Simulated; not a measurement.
Bh2+, configuration [Rn] 5f14 6d4 6f1 (not the ground configuration). All-electron calculation, scalar-relativistic Kohn-Sham, SCAN, spin-unpolarised, spherical densities, finite nucleus; meta-GGA in the generalised Kohn-Sham scheme; Fermi nuclear charge, rms radius 5.97 fm (estimated from 0.836 A^(1/3) + 0.57 fm). Program: a radial shooting solver on a logarithmic mesh with Libxc functionals.

Normalised radial functions P(r) = r R(r), r in bohr:

r,5p,5d,6d
0.001076,0.0123,0.0001,0.0000
0.001506,0.0205,0.0002,0.0001
0.002108,0.0341,0.0004,0.0001
0.00295,0.0562,0.0011,0.0003
0.004128,0.0913,0.0025,0.0008
0.00573,0.1436,0.0058,0.0018
0.008018,0.2208,0.0135,0.0041
0.01122,0.3218,0.0306,0.0094
0.0157,0.4307,0.0668,0.0205
0.02179,0.4992,0.1356,0.0416
0.0305,0.4445,0.2574,0.0789
0.04268,0.1690,0.4308,0.1318
0.05972,-0.3062,0.5920,0.1804
0.08357,-0.6708,0.5693,0.1714
0.116,-0.4318,0.1800,0.0494
0.1623,0.4565,-0.5094,-0.1610
0.2272,0.9554,-0.8513,-0.2508
0.3179,0.0521,-0.1957,-0.0224
0.4413,-1.3097,0.9736,0.3206
0.6175,-1.5153,1.4690,0.3098
0.8641,-0.7216,0.9650,-0.1720
1.209,-0.1566,0.3323,-0.6777
1.692,-0.0139,0.0574,-0.8205
2.349,-0.0005,0.0048,-0.6047
3.287,0.0000,0.0001,-0.2850
4.599,0.0000,0.0000,-0.0793
6.436,0.0000,0.0000,-0.0109
8.934,0.0000,0.0000,-0.0006
12.5,0.0000,0.0000,0.0000
17.5,0.0000,0.0000,0.0000

5p: eigenvalue -419.30 eV, 3 radial nodes at r = 0.0486, 0.139, 0.322 bohr, <r> = 0.569 bohr, 90 % of the charge inside 0.805 bohr. 5d: eigenvalue -231.55 eV, 2 radial nodes at r = 0.127, 0.336 bohr, <r> = 0.647 bohr, 90 % of the charge inside 0.935 bohr. 6d: eigenvalue -25.543 eV, 3 radial nodes at r = 0.126, 0.324, 0.782 bohr, <r> = 1.90 bohr, 90 % of the charge inside 2.83 bohr.

Timing: the run behind this took 0.17 s of wall time on one thread (processor not recorded).
